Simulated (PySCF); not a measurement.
Someone meant to run BHANDHLYP/6-31G (PySCF) on C3H8O2Si, singlet, geometry from GFN2-xTB.

Here is a job for PySCF.
```python
from pyscf import gto, scf, dft

mol = gto.Mole()
mol.atom = '''
    C     2.464468   -0.370701    0.270884
    C     1.297923   -0.859133   -0.120279
    Si   -0.352573    0.067196   -0.071716
    C    -1.616094   -0.903075    0.957793
    O    -0.993289    0.226234   -1.558445
    O    -0.129440    1.601908    0.462707
    H     2.558259    0.633256    0.654840
    H     3.382135   -0.937835    0.222264
    H     1.278173   -1.873505   -0.499587
    H    -2.521586   -0.323365    1.108567
    H    -1.223146   -1.168716    1.934957
    H    -1.897533   -1.822425    0.456773
    H    -0.740774    0.970199   -2.099199
    H     0.204544    1.753970    1.340920
'''
mol.basis = '6-31g'
mol.charge = 0
mol.spin = 0
mol.verbose = 4
mol.build()

mf = dft.RKS(mol)
mf.xc = '0.5*HF + B88, LYP'
mf.kernel()
```

The log (banner, timings and long lists left out):

```
PySCF version 2.14.0

[INPUT] verbose = 4
[INPUT] num. atoms = 14
[INPUT] num. electrons = 56
[INPUT] charge = 0
[INPUT] spin (= nelec alpha-beta = 2S) = 0
[INPUT] symmetry False subgroup None
[INPUT] Mole.unit = angstrom
[INPUT] Symbol           X                Y                Z      unit          X                Y                Z       unit  Magmom
[...]
nuclear repulsion = 310.102211595037
number of shells = 48
number of NR pGTOs = 188
number of NR cGTOs = 74
basis = 6-31g
ecp = {}

******** <class 'pyscf.dft.rks.RKS'> ********
method = RKS
initial guess = minao
damping factor = 0
level_shift factor = 0
DIIS = <class 'pyscf.scf.diis.CDIIS'>
diis_start_cycle = 1
diis_space = 8
diis_damp = 0
SCF conv_tol = 1e-09
SCF conv_tol_grad = None
SCF max_cycles = 50
direct_scf = True
direct_scf_tol = 1e-13
XC library pyscf.dft.libxc version 7.1.2
    S. Lehtola, C. Steigemann, M. J. T. Oliveira, and M. A. L. Marques,  SoftwareX 7, 1–5 (2018)
XC functionals = 0.5*HF + B88, LYP
    A. D. Becke,  Phys. Rev. A 38, 3098 (1988)
    C. Lee, W. Yang, and R. G. Parr,  Phys. Rev. B 37, 785 (1988)
    B. Miehlich, A. Savin, H. Stoll, and H. Preuss,  Chem. Phys. Lett. 157, 200 (1989)
radial grids:
    Treutler-Ahlrichs [JCP 102, 346 (1995); DOI:10.1063/1.469408] (M4) radial grids

becke partition: Becke, JCP 88, 2547 (1988); DOI:10.1063/1.454033
pruning grids: <function nwchem_prune>
grids dens level: 3
symmetrized grids: False
atomic radii adjust function: <function treutler_atomic_radii_adjust>
small_rho_cutoff = 0
Set gradient conv threshold to 3.16228e-05
Initial guess from minao.
tot grids = 168168
init E= -587.020570317857
[...]
cycle= 1 E= -586.405190189789  delta_E= 0.615  |g|= 1.45  |ddm|= 3.56
[...]
cycle= 2 E= -586.498732247116  delta_E= -0.0935  |g|= 1.33  |ddm|= 2.05
[...]
cycle= 3 E= -586.840442608379  delta_E= -0.342  |g|= 0.0911  |ddm|= 1.06
[...]
cycle= 4 E= -586.842455411924  delta_E= -0.00201  |g|= 0.0319  |ddm|= 0.112
[...]
cycle= 5 E= -586.842728792726  delta_E= -0.000273  |g|= 0.00901  |ddm|= 0.0347
[...]
cycle= 6 E= -586.842750508915  delta_E= -2.17e-05  |g|= 0.00203  |ddm|= 0.00928
[...]
cycle= 7 E= -586.842751814261  delta_E= -1.31e-06  |g|= 0.000469  |ddm|= 0.00263
[...]
cycle= 8 E= -586.842751885188  delta_E= -7.09e-08  |g|= 0.000124  |ddm|= 0.000625
[...]
cycle= 9 E= -586.842751890467  delta_E= -5.28e-09  |g|= 1.54e-05  |ddm|= 0.000163
[...]
cycle= 10 E= -586.842751890573  delta_E= -1.06e-10  |g|= 2.42e-06  |ddm|= 3.34e-05
[...]
Extra cycle  E= -586.842751890579  delta_E= -5.46e-12  |g|= 9.96e-07  |ddm|= 5.2e-06
converged SCF energy = -586.842751890579
```

Question: Diagnose this run.

Answer: The exchange weights add up to more than one. The run ends without an error, but with the wrong result: -586.84275 Eh against -558.84161 Eh for the correct input (-28.00 Eh). Signs: functional in use 0.5*HF + B88, LYP in place of bhandhlyp. Mend: '0.5*HF + 0.5*B88, LYP'.
```diff
 mf = dft.RKS(mol)
-mf.xc = '0.5*HF + B88, LYP'
+mf.xc = 'bhandhlyp'
 mf.kernel()
```
